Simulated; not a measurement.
A set of 12 reactions (ligand exchange), with CCSD(T)/CBS values in kJ/mol:

| reaction | ΔE |
| --- | --- |
| `N=[C](Cl)[AlH][F]` + `C=C(O)[SiH3]` → `C=C([SiH3])[O][AlH][F]` + `N=CCl` | -119.8 |
| `F[SiH](F)[S][GeH3]` + `C[SiH2]N` → `C[SiH2][NH][GeH3]` + `F[SiH](F)S` | 42.9 |
| `NB(F)F` + CH₃NH₂ → `CNB(F)F` + NH₃ | -9.5 |
| `NC[SiH](N)F` + CH₃OH → `CO[SiH](N)F` + CH₃NH₂ | -117.9 |
| `CNB(F)[SiH3]` + `N=CO` → `O/C=N/[SiH3]` + `CNBF` | -69.9 |
| `NC[SiH](N)F` + `N[SiH](O)S` → `N[Si@H](F)S[Si@@H](N)O` + CH₃NH₂ | -83.8 |
| `FC([SiH3])[SiH2]Cl` + `S[Si](Cl)(Cl)Cl` → `Cl[SiH2]S[Si](Cl)(Cl)Cl` + `FC[SiH3]` | -76.1 |
| `BS[SiH2][SiH2]C` + `S[CH2][GeH3]` → `BS[CH2][GeH3]` + `C[SiH2][SiH2]S` | -13.7 |
| `BN([SiH3])[SiH2]Cl` + `[OH][In]([F])[SH]` → `[F][In]([SH])[O][SiH3]` + `BN[SiH2]Cl` | -58.7 |
| `C[NH][SnH2][F]` + H–F → `[F][SnH2][F]` + CH₃NH₂ | -48.2 |
| `C[Se][Al]([Cl])[Cl]` + CH₃SH → `C[S][Al]([Cl])[Cl]` + `C[SeH]` | 10.6 |
| `BBC=C` + `N=CCl` → `B/N=C\Cl` + `BC=C` | -126.7 |

Calculated with an electronic-structure code (gas phase, PBE0-D4/def2-TZVP geometries, no zero-point term in ΔE). CCSD(T)/CBS adds triple-zeta CCSD(T) − MP2 to the extrapolated MP2 energy (def2 sets, frozen cores). This one scheme is used for every species. Double bonds are as drawn, so ΔE can hold a change between cis and trans. Functionals use def2-TZVPP. B3LYP here is the variant with VWN-RPA as its local correlation; programs differ in this. def2 core potentials past Kr. For Ge, In, Se, Sn outer-core shells are correlated without core-valence functions, which leaves a few kJ/mol of doubt a bond. Scalar relativity is left out up to krypton. One conformer a species, not always the lowest.

Problem. Give the mean, mean absolute and largest difference (level minus CCSD(T)/CBS, kJ/mol) for: PBE-D4, r2SCAN-D4, PBE0-D4, ωB97M-V, B2PLYP, PBE0, B3LYP, HF/def2-TZVPP, MP2/def2-TZVPP, MP2/def2-QZVPP, SCS-MP2/def2-QZVPP, HF/CBS(def2), MP2/CBS(def2), CCSD/CBS(def2). (Estimate.)

Solution. Computed: 
```tsv
level	mean	mean absolute	largest
PBE-D4	2.9	7.2	15.0
r2SCAN-D4	-1.7	4.0	-14.1
PBE0-D4	1.5	4.4	9.1
ωB97M-V	-0.4	2.7	-9.5
B2PLYP	-2.9	4.5	-11.4
PBE0	1.4	4.2	-10.1
B3LYP	-2.5	6.1	-19.3
HF/def2-TZVPP	-6.5	11.6	-23.4
MP2/def2-TZVPP	-2.3	3.6	-9.9
MP2/def2-QZVPP	-2.5	3.8	-10.7
SCS-MP2/def2-QZVPP	-3.0	3.4	-11.3
HF/CBS(def2)	-7.2	12.5	-26.8
MP2/CBS(def2)	-2.3	4.2	-10.6
CCSD/CBS(def2)	-0.4	2.1	4.1
```

The largest T1 diagnostic in the set is 0.016, for `[OH][In]([F])[SH]` (customary mark 0.02).

CCSD(T)/CBS is a level of theory with its own doubt, and the functionals carry their triple-zeta basis error, so these figures describe this set and don't rank the functionals.

Wall times of runs on species here (2 to 14 atoms): PBE-D4/def2-TZVPP single point (43 runs), 0.2 to 11 s each on 2 to 4 threads, plus one NVIDIA H100 GPU for 2 of the runs; B97M-V/def2-TZVPP single point (34 runs), 0.45 to 26 s each on 2 to 4 threads; MP2/def2-QZVPP single point (35 runs), 4.3 to 41 s each on 2 to 4 threads, plus one NVIDIA H100 GPU for 2 of the runs; PBE0-D4/def2-TZVP vibrational analysis (34 runs), 1.2 s to 4.4 min each on 2 to 4 threads. They ran on various AMD EPYC, Arm Neoverse and Intel Xeon processors (where recorded). Some hosts and some GPUs were shared with other jobs. The program was a development build.
